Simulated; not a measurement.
`C[O][Al]([CH3])[F]`. Total charge 0; spin multiplicity 1.

```csv
atom,x (Å),y (Å),z (Å)
C1,-0.336,1.898,1.181
O2,-0.281,0.910,0.193
Al3,0.276,-0.668,0.081
C4,0.131,-1.675,-1.559
F5,0.958,-1.346,1.427
H6,0.213,2.787,0.853
H7,-1.375,2.193,1.359
H8,0.093,1.564,2.132
H9,1.119,-1.974,-1.920
H10,-0.440,-2.594,-1.404
H11,-0.358,-1.094,-2.342
```

**Question.** List the harmonic frequencies (cm⁻¹, unscaled) at PBE0-D4/def2-TZVP. (Best estimate.)

**Answer.** Computed: 36, 81, 93, 111, 174, 248, 292, 571, 678, 689, 777, 865, 1182, 1192, 1224, 1235, 1443, 1445, 1486, 1496, 1501, 3012, 3051, 3078, 3083, 3127, 3147.

**Question.** Is this a minimum?

**Answer.** Yes, all 27 modes are real.

**Question.** Give the ideal-gas thermochemistry at 298.15 K and 1 bar (rigid rotor, harmonic oscillator; point group Cs, symmetry number 1).

**Answer.** Zero-point energy 211.2 kJ/mol; H(298) − E = 235.0 kJ/mol; entropy 375.9 J/(mol·K), of which translation 165.3, rotation 112.2, vibration 98.5; G(298) − E = 122.9 kJ/mol. Modes under 100 cm⁻¹ are hindered rotations or soft bends, so the harmonic entropy is rough.

Wall times of runs on this molecule (11 atoms): PBE0-D4/def2-TZVP relaxation, 46 s; PBE0-D4/def2-TZVP vibrational analysis, 1.7 min. They ran on 4 threads of Arm Neoverse V2. The hosts were shared, so the times are rough. The program was a development build.
